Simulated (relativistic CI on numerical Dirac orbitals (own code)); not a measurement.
**Th80+: sensitivity of the levels to the model**

Base calculation: Dirac-Coulomb-Breit CI, KLI orbitals optimised for each configuration, a model potential for QED, unscaled Slater integrals.

CI space (outside the closed core 1s2): 2s²2p⁶, 2s²2p⁵3s, 2s²2p⁵3p, 2s²2p⁵3d, 2s2p⁶3s, 2s2p⁶3p, 2s2p⁶3d, 2s²2p⁵4s, 2s²2p⁵4p, 2s²2p⁵4d, 2s²2p⁵4f, 2s²2p⁴3s², 2s²2p⁴3s3p, 2s²2p⁵5s, 2s²2p⁴3s3d, 2s²2p⁵5p, 2s²2p⁴3p², 2s²2p⁵5d, 2s²2p⁵5f, 2s²2p⁵5g, 2s2p⁶4s, 2s²2p⁴3p3d, 2s2p⁶4p, 2s2p⁵3s², 2s2p⁶4d, 2s²2p⁴3d², 2s2p⁶4f, 2s2p⁵3s3p, 2s2p⁵3s3d, 2s2p⁵3p², 2s2p⁶5s, 2s2p⁵3p3d, 2s2p⁶5p, 2s2p⁶5d, 2s2p⁶5f, 2s2p⁶5g. Levels of other configurations are missing.

Variants: (1) Breit term removed. Shifts of the energy above 2s²2p⁶ ¹S0, in eV, for the lowest level and the first level of each name with at least 55 % of one term (blank where a level changes its place among those of its configuration and J or its character, or is not in the variant):

| Level | Base | Δ(1) |
| --- | --- | --- |
| 2s²2p⁶ ¹S0 | 0.0 | 0.0 |
| 2s²2p⁵3s ³P°2 | 12318.8 | +35.5 |
| 2s²2p⁵3s ¹P°1 | 12330.3 | +34.6 |
| 2s²2p⁵3p ³D3 | 13503.3 | +38.1 |
| 2s²2p⁵3p ¹P1 | 13504.4 | +36.7 |
| 2s²2p⁵3p ³P2 | 13521.1 | +34.5 |
| 2s²2p⁵3p ¹S0 | 13597.3 | +31.0 |
| 2s²2p⁵3d ³P°0 | 13708.3 | +30.8 |
| 2s²2p⁵3d ³P°1 | 13720.6 | +36.8 |
| 2s²2p⁵3d ³F°4 | 13927.8 | +45.9 |
| 2s²2p⁵3d ³D°3 | 13950.6 | +42.2 |
| 2s²2p⁵3d ¹P°1 | 13985.8 | +44.4 |
| 2s²2p⁵3s ³P°0 | 15826.8 | +70.6 |
| 2s²2p⁵3s ³P°1 | 15830.1 | +73.4 |

At this charge energies of transitions that change n are usually good to better than 1 %, and those within a shell (Δn = 0) to a few per cent.

Ionisation energy from the two ground configurations alone: base 24058.3 eV; Breit term removed 24106.2 eV. The NIST ASD value (theoretical) is 24060 eV.

LS names give the leading component of a level, which can be under half, so a name can repeat, a term be missing and a line seem to break the LS rules.

Of two timed runs behind this, the shorter took 1.5 s of wall time and the longer 3.8 s, on one thread (processor not recorded).
